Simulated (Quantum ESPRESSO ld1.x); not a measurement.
The numbers below are computed, except where a source is named.
Species: Cr12+. Configuration: [Ne] 3s2.

Code: ld1.x of Quantum ESPRESSO 7.5. Model: Dirac Kohn-Sham, revPBE, spin-unpolarised, spherical densities, point nucleus.

Energy parts (eV):
total: -26965.6
kinetic: 27310.6
electron-nucleus: -60011.3
Hartree: 6802.5
exchange-correlation: -1067.4

Orbitals (lengths in bohr, moments of r in powers of bohr; r(90%) holds 90 % of the orbital's charge):
orbital  occ.  eigenvalue (eV)       <r^4>  r(90%)     <r^2>
1s1/2       2         -6225.76  0.00007569   0.113  0.005425
2s1/2       2         -995.012     0.01692   0.448   0.09886
2p1/2       2         -896.975     0.01266   0.416   0.07928
2p3/2       4         -888.097     0.01312   0.420   0.08086
3s1/2       2         -341.308      0.6430    1.11    0.6604

The highest occupied level is 3s1/2 at -341.31 eV. The density falls to 0.001 e/bohr^3 at r = 1.69 bohr. For comparison, the ionisation energy in NIST's Atomic Spectra Database is 354.7 eV (semi-empirical). In exact Kohn-Sham theory the highest level is minus the ionisation energy, but local and semilocal functionals leave it too shallow, through self-interaction and a potential that decays too fast; potentials with the right tail come closer.

Time and hardware: the calculation behind this took 0.97 s of wall time on one thread (processor not recorded).
